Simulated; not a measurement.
Series: metal-centred boron wheels and drums. Isolated molecules, 0 K electronic values unless said otherwise. Each species was relaxed from one start; no search for lower structures was made at this level. Multiplicities of some members were assumed. In the def2 sets, heavy atoms carry core potentials.

The HOMO–LUMO gap from two functionals at the same geometries (PBE-D3(BJ)/def2-SVP), both: PBE-D3(BJ)/def2-SVPD and r2SCAN-D4/def2-SVPD.

```
species       PBE-D3(BJ)/def2-SVPD (eV)
------------  -------------------------
IrB9 wheel                         1.55
TaB10- wheel                       0.58
NbB10- wheel                       0.83
```

Task: What does r2SCAN-D4/def2-SVPD give for each?

Result: 
- IrB9 wheel: 1.85
- TaB10- wheel: 1.01
- NbB10- wheel: 1.21
Over these rows, drawn at random from the members with no instability flagged (it was tested for open shells, ions and some series alone), PBE minus r2SCAN-D4: mean -0.37 eV, from -0.43 eV to -0.30 eV.
